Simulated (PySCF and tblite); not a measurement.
Values are calculated unless marked as measured or tabulated.
System: C5H7BClF, numbered as in [CH3:1]/[CH:2]=[CH:3]\[CH:4]=[C:5](/[F:6])[BH:7][Cl:8].

For the rotation about the C3–C4 bond (torsion C2–C3–C4–C5 from -180° to -43°, rising): electronic barrier 8.32 kcal/mol, zero-point change -0.56 kcal/mol, thermal and entropy terms at 400 K a further 0.77 kcal/mol (symmetry numbers apart). The minimum is Cs, the saddle C1. Geometries: GFN2-xTB; energies: PBE0/pcSseg-1 + D3(BJ); zero-point and thermal terms from GFN2-xTB harmonic modes (soft modes blended into free rotors). Rates follow Eyring's equation with the number of equivalent paths and no tunnelling. (PySCF 2.14 with density fitting, tblite 0.8.)

Question: How many equivalent paths lead out of the minimum?

Answer: 2: the symmetry number of the minimum is 1, that of the saddle displaced along its mode 1, and the displaced saddle is chiral while the minimum is not, which doubles the count.

Question: Work out the rate at 400 K.

Answer: ΔG‡ = 8.53 kcal/mol; k_B T/h = 8.3×10¹² s⁻¹; exp(−ΔG‡/RT) = 2.2×10⁻⁵; times 2 gives k = 3.6×10⁸ s⁻¹. Wigner's tunnelling factor for the 77i cm⁻¹ mode would be 1.00.

Run time: the run behind this (15 atoms in its input) needed 3.3 min of wall time on one thread of Intel Xeon at 2.5 GHz, with a peak memory of 0.84 GiB. The host was shared with other jobs, which can slow a run.
